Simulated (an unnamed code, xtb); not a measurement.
One start, two levels: TiI4 (intended: SMILES [I][Ti]([I])([I])[I]), every atom displaced at random, sigma 0.40 A.

```xyz
5

Ti    -0.0649    -0.1048    -0.2705
I      0.5581     0.6985    -2.3037
I      0.5622     3.1586     1.5887
I     -2.4961    -1.8218     0.3892
I      1.4406    -1.9306     0.5963
```
Charge 0, spin multiplicity 1.

With GFN2-xTB in xtb the first stationary point (minimum) lies 95.8 kcal/mol below the start; the intended bonds are there; point group Td.

### Question
What does PBE0/def2-TZVP with def2 ECPs, restricted as run in the unnamed code give from the same start?

### Answer
The same connectivity: the first stationary point (minimum) lies 88.0 kcal/mol below the start; the intended bonds are there; point group Td.
Bond lengths (Å): Ti1–I2 2.530, Ti1–I3 2.530, Ti1–I4 2.530, Ti1–I5 2.530; angles (°): I2–Ti1–I3 109.5, I2–Ti1–I4 109.5, I2–Ti1–I5 109.5, I3–Ti1–I4 109.5, I3–Ti1–I5 109.5, I4–Ti1–I5 109.5.  Bonds are judged by distance (1.2 times the sum of covalent radii, 1.32 for bridging hydrogen, 1.5 where pieces are held stiffly; atoms across a flat four-ring of two O, N, S or halogen bridges, and doubly bridged s-block atoms, are not joined).
